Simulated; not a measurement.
Reaction (homolysis of the Si–Zn bond): `[SiH3][Zn][Cl]` → `[SiH3]`• + `[Cl][Zn]`•

Gas-phase electronic energies from the program, PBE0-D4/def2-TZVP geometries. CBS: MP2 limit from def2 TZ/QZ plus the TZ coupled-cluster correction, frozen cores. This one scheme is used for every species. No spin–orbit coupling; open shells (•) take unrestricted orbitals. Scalar relativity is left out up to krypton.

| species | CCSD(T)/CBS(def2) energy (Eh) |
| --- | --- |
| `[SiH3][Zn][Cl]` | -2529.09474 |
| `[SiH3]`• | -290.80808 |
| `[Cl][Zn]`• | -2238.17054 |

**Question.** Work out ΔE.

**Answer.** ΔE = (-290.80808) + (-2238.17054) − (-2529.09474) = 0.11612 Eh = +304.9 kJ/mol.

Largest T1 diagnostic among the species: 0.017.

At CCSD(T), def2-SVP lies −23.4 kJ/mol from the extrapolated value and def2-TZVPP −18.8 kJ/mol: correlation converges slowly with the basis, and small sets miss more of it in the bonded molecule than in its fragments. Leaving LDA and LC-ωPBE aside and taking each functional with its dispersion term where it has one, the values, not all of them listed here, spread over 30.9 kJ/mol, from revPBE-D4 to ωB97X-V. LDA lies +48.3 kJ/mol from PBE without D4, its usual overbinding. From r2SCAN to r2SCAN0 (25 % exact exchange), in def2-TZVPP and without D4, ΔE moves by −5.7 kJ/mol: exact exchange takes away binding that semilocal exchange gives to molecules.

Wall times of runs on species here (2 to 6 atoms): CCSD(T)/def2-SVP single point, 0.41 s; CCSD(T)/def2-TZVPP single point, 2.5 s; PBE0-D4/def2-TZVPP single point (3 runs), 0.6 to 5 s each; PBE0-D4/def2-TZVP vibrational analysis (3 runs), 19 to 77 s each. They ran on 2 threads of AMD EPYC 7R13 or Arm Neoverse V2 (where recorded). Some hosts were shared, so the times are rough. The program was a development build.
